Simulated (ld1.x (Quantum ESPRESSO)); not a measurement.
Configuration tests for H (PAW)

* Element: hydrogen (H)
* Generator: ld1.x (Quantum ESPRESSO) 7.5
* Type: PAW
* Functional: LDA (PZ)
* Relativity: scalar-relativistic
* Frozen core: none
* Valence charge: 1
* Reference configuration: 1s0.5 (charge +0.5)
* Partial waves: 1s (bound): rcut 0.95, rcutus 1.25 bohr; 1s channel at 0.2 Ry: rcut 0.95, rcutus 1.25 bohr; 2p channel at -0.1 Ry: rcut 1.30, rcutus 1.45 bohr; 2p channel at 0.65 Ry: rcut 1.30, rcutus 1.45 bohr
* Local potential: all-electron potential smoothed inside 1.20 bohr (lloc = -1)
* Core correction: none
* Augmentation charge: BESSEL, radius 1.10 bohr

Energies are relative to the spin-unpolarised reference configuration 1s0.5; without spin polarisation the order of configurations can differ from experiment. Spin-polarised rows fill each open shell by Hund’s rule, majority spin first.

```csv
valence configuration,charge,ΔE all-electron (eV),error AE − PS (meV)
1s1,0,-4.645,0.0
1s0.5 (spin-polarised),+0.5,-0.387,0.0
1s1 (spin-polarised),0,-5.542,0.0
```

The run behind this took 0.52 s (wall time) on one thread (processor not recorded).
